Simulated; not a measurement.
The gradient vanishes at this geometry of Si(CH3)2.

```xyz
9

Si     0.0000     0.0000     0.0000
C      0.0777     0.0000     1.8864
H     -1.0030     0.0000     2.1258
H      0.5133    -0.9089     2.3191
H      0.5133     0.9089     2.3191
C     -0.0777     0.0000    -1.8864
H      1.0030     0.0000    -2.1258
H     -0.5133    -0.9089    -2.3191
H     -0.5133     0.9089    -2.3191
```
Charge 0, spin multiplicity 1.

Minimum or saddle, according to PBE/def2-TZVP, restricted?

First-order saddle, 836i cm⁻¹. Harmonic wavenumbers (cm⁻¹): 836i, 128, 151, 510, 596, 701, 712, 776, 859, 1198, 1203, 1297, 1337, 1412, 1417, 2938, 2940, 3017, 3017, 3040, 3041. The lowest imaginary mode moves mainly H4, H5, H8 and H9, then the two carbons (equally) and Si. Stepping along it and relaxing lowers the energy by 322.9 kJ/mol: the bonds are kept, in a shape that is bent, 98° (that point against this one: sorted bond angles differing by up to 82°), and the point group is then C2 (minimum).
